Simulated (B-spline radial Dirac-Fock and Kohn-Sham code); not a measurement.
## Pu⁶⁴⁺: eigenvalues, ΔSCF and the reference

System: the Pu⁶⁴⁺ ion in the configuration 1s2 2s2 2p6 3s2 3p6 3d10 4s2.

The density-functional columns are spherical, spin-unpolarised Dirac-Kohn-Sham results without Breit or QED terms: −ε is minus the orbital energy of the initial state and ΔSCF the difference of two total energies. The reference in the last column comes from Dirac-Fock energy differences between relaxed states, corrected for Breit and QED terms. All numbers are from a radial atomic solver, in eV; a selection of levels is shown. The Kohn-Sham columns are given as differences from the reference. For the 1s level of heavy atoms much of the gap between ΔSCF and the reference is the Breit and QED part, -792.5 eV here; for other levels the error of the functional can be larger.

```tsv
level	LDA −ε − DF	LDA ΔSCF − DF	Dirac-Fock
K (1s)	-52.0	+792.3	125934.7
L1 (2s)	-220.4	-23.2	27170.3
L2 (2p1/2)	-138.5	+108.6	26342.2
L3 (2p3/2)	-184.4	+14.0	22108.7
M1 (3s)	-137.5	-55.8	9763.0
M2 (3p1/2)	-105.3	-18.1	9397.2
M3 (3p3/2)	-106.1	-28.7	8360.7
M4 (3d3/2)	-80.1	+9.5	7819.6
M5 (3d5/2)	-84.0	+2.5	7611.1
N1 (4s)	-16.6	+24.4	4806.6
```

For the outermost level NIST gives 4807 ± 24 eV (theoretical); the differences from it are LDA −ε -16.99, LDA ΔSCF +24.02, Dirac-Fock -0.36 eV.

Values without a named source are computed, but for edge energies of neutral atoms, which are taken from tables.
